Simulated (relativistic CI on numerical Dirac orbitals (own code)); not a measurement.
Cf25+: q coefficients and field-shift factors

Method of calculation: Dirac-Coulomb-Breit CI, separate exchange-only KLI orbitals for each configuration, derivatives by finite differences, unscaled Slater integrals, QED left out (own radial code, finite nucleus).

CI space (outside the closed core [Kr] 4d10 4f14): 5s2.5p6.5d5, 5s2.5p6.5d4.5f, 5s2.5p4.5d7, 5s2.5p6.5d4.6s, 5s.5p6.5d6, 5s2.5p6.5d3.6s2, 5p6.5d7, 5p6.5d5.6s2. Levels of other configurations are missing.

With x = (α/α₀)² − 1 an excitation energy changes as ω = ω₀ + qx; K = 2q/ω₀ is the relative enhancement. Terms are leading LS components, so labels can repeat. The field-shift factor is F = δν/δ⟨r²⟩ for the transition from the lowest level.

Lowest level 5s2.5p6.5d5 4P_5/2.

```tsv
Level	ω₀ (cm⁻¹)	q (cm⁻¹)	F (GHz/fm²)
5s2.5p6.5d5 6S_5/2	100946	126100	19.7
5s2.5p6.5d5 4G_7/2	127763	123800	19.7
5s2.5p6.5d5 4D_3/2	128673	125000	18.7
5s2.5p6.5d5 2H_11/2	135117	123400	21
5s2.5p6.5d5 2G_9/2	143419	126000	20.7
5s2.5p6.5d5 2D_5/2	148326	129000	21.1
5s2.5p6.5d5 4P_1/2	152957	134900	20.7
5s2.5p6.5d5 2F_7/2	158745	125800	19.2
5s2.5p6.5d5 2D_3/2	188957	137100	24
5s2.5p6.5d5 6S_5/2	225334	247600	37.5
5s2.5p6.5d5 4D_7/2	244691	252000	38.3
5s2.5p6.5d5 2I_11/2	250422	250500	40
5s2.5p6.5d5 4G_9/2	252466	250600	38.9
5s2.5p6.5d5 4D_1/2	256369	254100	39.2
5s2.5p6.5d5 4P_3/2	259619	254100	39
5s2.5p6.5d5 2F_5/2	264180	251900	39.3
5s2.5p6.5d5 2I_13/2	264722	250500	41.2
5s2.5p6.5d5 2H_9/2	277687	252700	39.9
5s2.5p6.5d5 2G_7/2	282702	251900	40.2
5s2.5p6.5d5 4F_5/2	282800	252500	40.4
5s2.5p6.5d5 2D_3/2	286008	248900	35.8
5s2.5p6.5d5 4P_1/2	295940	252500	38.8
5s2.5p6.5d5 2G_7/2	298996	253300	41.4
```

At this charge energies of transitions that change n are usually good to better than 1 %, and those within a shell (Δn = 0) to a few per cent. Terms inside the open d or f shell come out 10 to 20 % too wide with unscaled integrals.

Q: Which transition from the lowest level has the largest |K|?

A: 5s2.5p6.5d5 6S_5/2 at 100946 cm⁻¹, K = 2.5.
